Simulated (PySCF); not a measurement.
Compounds:
1. `CC(C)O[Si@H](C)O`, C4H12O2Si
2. `c1(C)c(C)[pH]c2ccccc21`, C10H11P
3. `Clc1cnncc1C1CC1`, C7H7ClN2
4. `c1([SiH3])c(F)c[pH]c1F`, C4H5F2PSi
5. `InChI=1S/C4H3P/c1-2-3-4-5/h1H,3H2`
6. SMILES C(#C)C#C[Si](N)(N)O[SiH3], C4H8N2OSi2

[PySCF 2.14.0 with density-fitted response routines: shieldings: GIAO PBE0/pcSseg-1; geometry: GFN2-xTB; in vacuum; one averaged value for each set of equivalent atoms; non-relativistic; one conformer]

δ = σ(ref) − σ, references computed at the same level: $^{1}$H (σ = 31.72 ppm), $^{13}$C (σ = 186.93 ppm) vs TMS. Shifts are as computed. Against solution values, carbons near 30 ppm lie about +3 ppm off and those near 130 ppm about +5 ppm; carbons on Cl a further +6 ppm. Of 1211 compounds with measured shifts, 218 miss one by over three times the rms of a fit or turn the order of signals round; such compounds aren't used in these exercises. Carbons bonded to Cl come out too deshielded. OH and NH positions are gas-phase values without hydrogen bonding to other molecules.

Q: Which show a $^{1}$H signal between 4.5 and 6.5 ppm from a carbon-bound hydrogen?

A: 4 (5.23: hydrogen on a unsaturated ring CH).

Q: Which show a $^{1}$H signal between 3 and 4.5 ppm from a carbon-bound hydrogen?

A: 1 (3.97: hydrogen on an sp3 CH bonded to O); 5 (3.55: hydrogen on a propargylic sp3 CH2).

Q: Which show a $^{13}$C signal between 100 and 160 ppm?

A: 2 (155.0, 149.3, 145.8, 145.0: ring-fusion aromatic carbon, unsaturated ring carbon); 3 (154.3, 148.9, 147.9, 146.9: aromatic CH next to a ring nitrogen, aromatic carbon bearing chlorine, substituted aromatic carbon); 4 (122.6: unsaturated ring carbon).

Q: Which give exactly 6 $^{13}$C signals?

A: 3 (δ 154.3, 148.9, 147.9, 146.9, 16.3, 12.2).

Time and hardware: 6 timed runs behind this (PBE0/pcSseg-1 NMR shielding; inputs of 8 to 22 atoms) took 19 s to 2.3 min of wall time each (median 50 s), on one thread of Intel Xeon Platinum 8488C (where recorded). Some hosts were shared with other jobs, which can slow a run.
